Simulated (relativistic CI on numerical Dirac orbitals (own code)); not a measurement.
**Electric-dipole transitions in Sg⁴⁸⁺**

Calculated at this level of theory: Dirac-Coulomb-Breit CI, separate exchange-only KLI orbitals for each configuration, QED by a radiative potential, unscaled Slater integrals (own radial code, finite nucleus).

CI space (outside the closed core [Ar] 3d10): 4s²4p⁶4d¹⁰4f¹², 4s²4p⁶4d⁹4f¹³, 4s²4p⁶4d¹⁰4f¹¹5s, 4s²4p⁶4d⁸4f¹⁴, 4s²4p⁶4d¹⁰4f¹⁰5s², 4s²4p⁶4d¹⁰4f¹¹5p, 4s²4p⁵4d¹⁰4f¹³, 4s²4p⁶4d¹⁰4f¹⁰5s5p, 4s²4p⁶4d⁹4f¹²5s, 4s²4p⁴4d¹⁰4f¹⁴, 4s4p⁶4d¹⁰4f¹³, 4s²4p⁶4d⁸4f¹³5s, 4s²4p⁶4d¹⁰4f¹¹5f, 4s²4p⁶4d¹⁰4f¹¹6p, 4p⁶4d¹⁰4f¹⁴, 4s4p⁶4d⁹4f¹⁴. Levels of other configurations are missing.

```
λ vac (nm)                       Lower                       Upper   A (s⁻¹)  log gf  S velocity/length
    2.2511     4s²4p⁶4d¹⁰4f¹² ³H4 [11]    4s²4p⁶4d⁹4f¹³ ³G°3 [196]  8.18e+12    0.64               0.90
    2.2802      4s²4p⁶4d¹⁰4f¹² ¹I6 [9]    4s²4p⁶4d⁹4f¹³ ¹H°5 [191]  7.45e+12    0.81               0.86
    2.2815      4s²4p⁶4d¹⁰4f¹² ¹G4 [6]    4s²4p⁶4d⁹4f¹³ ³D°3 [187]  3.16e+12    0.24               0.90
    2.2894      4s²4p⁶4d¹⁰4f¹² ³H5 [5]    4s²4p⁶4d⁹4f¹³ ³G°4 [184]  4.58e+12    0.51               0.89
    2.2998      4s²4p⁶4d¹⁰4f¹² ¹G4 [6]    4s²4p⁶4d⁹4f¹³ ³G°4 [184]  1.59e+12    0.06               0.95
    2.3327     4s²4p⁶4d¹⁰4f¹² ¹D2 [12]    4s²4p⁶4d⁹4f¹³ ³F°2 [195]  4.58e+12    0.27               0.98
    2.5791      4s²4p⁶4d¹⁰4f¹² ³H6 [1]     4s²4p⁶4d⁹4f¹³ ³G°5 [99]  5.88e+12    0.81               0.88
    2.5845      4s²4p⁶4d¹⁰4f¹² ³F4 [2]    4s²4p⁶4d⁹4f¹³ ³D°3 [101]  3.71e+12    0.41               0.91
    2.6177      4s²4p⁶4d¹⁰4f¹² ³F3 [7]    4s²4p⁶4d⁹4f¹³ ³D°2 [116]  2.56e+12    0.12               0.92
    2.6313      4s²4p⁶4d¹⁰4f¹² ¹G4 [6]    4s²4p⁶4d⁹4f¹³ ³F°3 [115]  2.41e+12    0.24               0.90
    2.6345      4s²4p⁶4d¹⁰4f¹² ³H5 [5]    4s²4p⁶4d⁹4f¹³ ³G°4 [112]  2.48e+12    0.37               0.89
    2.6628      4s²4p⁶4d¹⁰4f¹² ¹I6 [9]    4s²4p⁶4d⁹4f¹³ ³H°5 [117]  1.89e+12    0.34               0.84
    2.6743      4s²4p⁶4d¹⁰4f¹² ¹D2 [3]     4s²4p⁶4d⁹4f¹³ ¹D°2 [94]  3.25e+12    0.24               0.99
    2.6876      4s²4p⁶4d¹⁰4f¹² ³F4 [2]     4s²4p⁶4d⁹4f¹³ ³F°4 [89]  2.36e+12    0.36               0.97
    2.6910      4s²4p⁶4d¹⁰4f¹² ³H6 [1]     4s²4p⁶4d⁹4f¹³ ³H°6 [88]  1.00e+12    0.15               0.95
    4.0336  4s²4p⁶4d¹⁰4f¹¹5s ⁵I°8 [14]  4s²4p⁶4d¹⁰4f¹¹5p ⁵I8 [200]  1.23e+12    0.71               0.97
    4.0597  4s²4p⁶4d¹⁰4f¹¹5s ⁵I°8 [14]  4s²4p⁶4d¹⁰4f¹¹5p ⁵K9 [198]  2.09e+12    0.99               1.02
    4.0703  4s²4p⁶4d¹⁰4f¹¹5s ³I°7 [15]  4s²4p⁶4d¹⁰4f¹¹5p ⁵I8 [200]  7.67e+11    0.51               1.02
    4.0763  4s²4p⁶4d¹⁰4f¹¹5s ³I°7 [15]  4s²4p⁶4d¹⁰4f¹¹5p ³H6 [199]  1.72e+12    0.75               0.96
    12.476  4s²4p⁶4d¹⁰4f¹¹5s ³I°7 [15]   4s²4p⁶4d¹⁰4f¹¹5p ³K8 [98]  4.49e+10    0.25               1.02
```

Terms are leading LS components. Brackets give the number of a level in order of energy, since labels repeat. The list gives strong lines, with weight on those to low levels, among the lowest 200 of 2843 levels, so that lines to higher ones, which can be the strongest, are missing. Levels whose partners in the same complex of configurations lie outside the list can be far off, and so can their lines. Rates are taken at the computed energies, electric ones in the length gauge. A velocity-to-length ratio far from 1 marks an uncertain rate.

At this charge energies of transitions that change n are usually good to better than 1 %, and those within a shell (Δn = 0) to a few per cent.

LS names give the leading component of a level, which can be under half, so a name can repeat, a term be missing and a line seem to break the LS rules.

Time and hardware: the calculation behind this took 4.5 s (wall time) on one thread (processor not recorded).
